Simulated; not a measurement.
The berkelium ion Bk36+, 61 electrons, occupied as [Kr] 4d10 4f14 7s1 (not the ground configuration). All-electron calculation, scalar-relativistic Kohn-Sham, PBE, spin-polarised, spherical densities, finite nucleus; open shells are filled with parallel spins first (spin-orbit coupling, left out, can overturn this in heavy ions); Fermi nuclear charge, rms radius 5.82 fm (estimated from 0.836 A^(1/3) + 0.57 fm). Program: a radial shooting solver on a logarithmic mesh with Libxc functionals.

X-ray form factor f0, the Fourier transform of the density (f0(0) = 61):

| sin(theta)/lambda (1/angstrom) | f0 (electrons) |
|---|---|
| 0.05 | 60.892 |
| 0.1 | 60.576 |
| 0.15 | 60.069 |
| 0.2 | 59.396 |
| 0.25 | 58.587 |
| 0.3 | 57.670 |
| 0.4 | 55.597 |
| 0.5 | 53.274 |
| 0.6 | 50.717 |
| 0.8 | 44.966 |
| 1 | 38.885 |
| 1.25 | 31.907 |
| 1.5 | 26.178 |
| 2 | 18.725 |

Run time: the calculation behind this needed 0.22 s on one thread (processor not recorded).
